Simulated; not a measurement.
Breaking the Ga1–H2 bond in GaH5O (SMILES O.[GaH3]) (multiplicity 1 held, fragments rigid). Energies count from the point at 1.574 Å.
Geometry at that point (charge 0, multiplicity 1):
```xyz
7

Ga    -0.450     0.232    -0.071
H     -0.654     0.709     1.415
H      0.141     1.263    -1.116
H     -1.224    -1.025    -0.619
O      1.467    -0.835     0.301
H      2.141    -0.233     0.640
H      1.818    -1.216    -0.513
```

Restricted levels (R-, RO-) in cc, def2 and unpolarised 6-31G sets keep to the state of the molecule at rest. U- levels take the lowest unrestricted solution at each point, which mixes spins at long bonds. Active spaces are followed from a long bond inwards. Levels need not reach the same state.

Cores are frozen in the correlated methods. Filled d and f shells under p-block atoms count as core.

Run with an electronic-structure code (Gaussian orbitals).

Energies in eV.

```csv
R (Å),U-HF/cc-pVTZ,R-PBE/cc-pVTZ,"FIC-MRCISD on CASSCF(2,2)/cc-pVTZ","FIC-MRCISD+Q on CASSCF(2,2)/cc-pVTZ"
1.259,1.20,1.10,1.22,1.22
1.417,0.25,0.22,0.26,0.26
1.574,0.00,0.00,0.00,0.00
1.732,0.13,0.12,0.11,0.11
1.889,0.46,0.42,0.40,0.40
2.125,1.10,0.98,0.97,0.99
2.361,1.79,1.56,1.57,1.59
2.755,2.48,2.42,2.42,2.46
3.149,2.74,3.09,3.02,3.07
3.621,2.86,3.67,3.42,3.47
4.251,2.90,4.15,3.61,3.67
5.038,2.91,4.45,3.66,3.73
```

Doubts at one or more of the structures used: a spin-contaminated determinant (U-HF/cc-pVTZ); a restricted determinant that unrestricted orbitals would lower (R-PBE/cc-pVTZ).

The program is a first-principles code.
